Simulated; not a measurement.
Potential energy surface of H3N (cation, charge +1), doublet: map of symmetric stretch and umbrella angle. Scanned: N-H bond length and angle between the N-H bonds and the threefold axis (90 = planar).

Method: MP2 on UHF/def2-SVP, frozen core run with an electronic-structure code.

Energy in kcal/mol above the lowest grid point; x is the N-H bond length (Å), y the angle between the N-H bonds and the threefold axis (90 = planar) (°).

```
|999999999|
|998788999|
|986556799|
|864445689|
|753234579|
|642112468|
|531012457|
|420011357|
|420001357|
|420001347|
|420001347|
```
Scale: ten equal steps from 0.0 (start of '0') to 77.0 (end of '9'), in the order '0123456789'; x runs from 0.900 to 1.27, y from 90.0 (bottom) to 130 (top).

Values above 77 kcal/mol are shown as the top step.

Problem. Where are the minima of this surface on the grid?

Solution. Points that lie below all their neighbours on the grid: x = 1.03, y = 90 on the edge of the grid (0.0 kcal/mol).
